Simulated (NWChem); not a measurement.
```json
[
 {"": "A", "SMILES": "O[Si](F)(F)I", "formula": "SiHOIF2", "geometry optimised at": "PBE0/def2-SVP"},
 {"": "B", "SMILES": "[BeH][CH3]", "formula": "CH4Be", "geometry optimised at": "PBE0/def2-SVP"},
 {"": "C", "SMILES": "[CH3][Be][Cl]", "formula": "CH3BeCl", "geometry optimised at": "PBE0/def2-SVP"},
 {"": "D", "SMILES": "[Si](O)(Br)(F)F", "formula": "SiHOBrF2", "geometry optimised at": "PBE0/def2-SVP"}
]
```

**Question.** Rank by vertical ionisation energy (ΔSCF), lowest first, as NWChem gives it at B3LYP/def2-SVP; def2 core potentials past Kr. Flexible species stand in one conformer each, which need not be the lowest.

**Answer.** A (10.66 eV), B (11.02 eV), C (11.42 eV), D (11.64 eV)
